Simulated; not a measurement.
Question: Coherent X-ray form factor from a spherical all-electron density. Method: scalar-relativistic Kohn-Sham, exchange-only LDA, spin-polarised, spherical densities, point nucleus; computed with a radial shooting solver on a logarithmic mesh with Libxc functionals.

sin(theta)/lambda (1/angstrom),f0 (electrons)
0.05,84.672
0.1,83.704
0.15,82.145
0.2,80.068
0.25,77.567
0.3,74.746
0.4,68.569
0.5,62.291
0.6,56.443
0.8,46.887
1,39.992
1.25,33.682
1.5,28.675
2,20.962

The species is in the configuration that NIST lists as its ground one. Which atom or ion scatters so?

Answer: The nobelium ion No17+, [Hg] 5f5. Extrapolating in s^2 from the first two rows gives f0(0) = 85.0, near the electron count 85; among species with that count, the fall with angle is slower the higher Z, and the table is that of Z = 102; from so few rows the species is fixed only to a neighbour or two.

Cost: the calculation behind this took 0.35 s on one thread (processor not recorded).
